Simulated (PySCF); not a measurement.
These compounds are isomers of formula C₄H₆F₂O₂Si.

A. SMILES O=C1CC(O[SiH](F)F)C1
B. `COC1=C[C@@H](F)[Si@H](F)O1`
C. `FC(F)C1=CO[SiH2]CO1`

Spectrum 1. 1H NMR (400 MHz, computed): δ 6.95 (m, 1H), 6.35 (m, 1H), 5.11 (m, 2H), 4.03 (m, 2H). 13C{1H} NMR (computed): δ 144.4 (C), 134.9 (CH), 121.6 (CH), 56.9 (CH2).

Spectrum 2. 1H NMR (400 MHz, computed): δ 4.97 (m, 1H), 4.45 (m, 1H), 3.56 (m, 2H), 3.33 (m, 2H). 13C{1H} NMR (computed): δ 205.8 (C), 60.7 (CH), 58.8 (CH2).

Spectrum 3. 1H NMR (400 MHz, computed): δ 5.77 (m, 1H), 5.19 (m, 1H), 4.83 (m, 1H), 3.92 (s, 3H). 13C{1H} NMR (computed): δ 172.0 (C), 93.3 (CH), 81.7 (CH), 55.8 (CH3).

- PBE0/pcSseg-1 with gauge-including orbitals
- structure optimised with GFN2-xTB
- code: PySCF 2.14
- one computed conformer, no solvent, non-relativistic, equivalent nuclei averaged

Shifts are taken against calculated references (same method and geometry level): 1H (σ = 31.72 ppm), 13C (σ = 186.93 ppm) vs TMS. Splittings of carbon signals by F and P are missing where no couplings were computed. Where no couplings were computed, multiplicities follow the n + 1 count of equivalent neighbours, and m marks all less simple cases (inequivalent or close neighbours, rings, F or P nearby). Shifts are as computed. Against solution values, carbons near 30 ppm lie about +3 ppm off and those near 130 ppm about +5 ppm. Of 1309 compounds with measured shifts, 239 miss one by over three times the rms of a fit or turn the order of signals round; such compounds aren't used in these exercises.

Which spectrum belongs to which compound?

## Answers

1–C, 2–A, 3–B.

- Spectrum 1 (C): 4 13C signals; δC 144.4 is an alkene carbon bearing oxygen; δC 134.9 is an alkene carbon bearing oxygen.
- Spectrum 2 (A): 3 13C signals; δC 205.8 is a ketone carbonyl carbon; δC 60.7 is an sp3 CH bonded to O.
- Spectrum 3 (B): 4 13C signals; δC 172.0 is an alkene carbon bearing oxygen; δC 93.3 is an allylic sp3 CH bonded to F and Si.

Time and hardware: 3 timed runs behind this (PBE0/pcSseg-1 NMR shielding; inputs of 15 atoms) took 56 to 71 s of wall time each, on one thread of Arm Neoverse N1. The hosts were shared with other jobs.
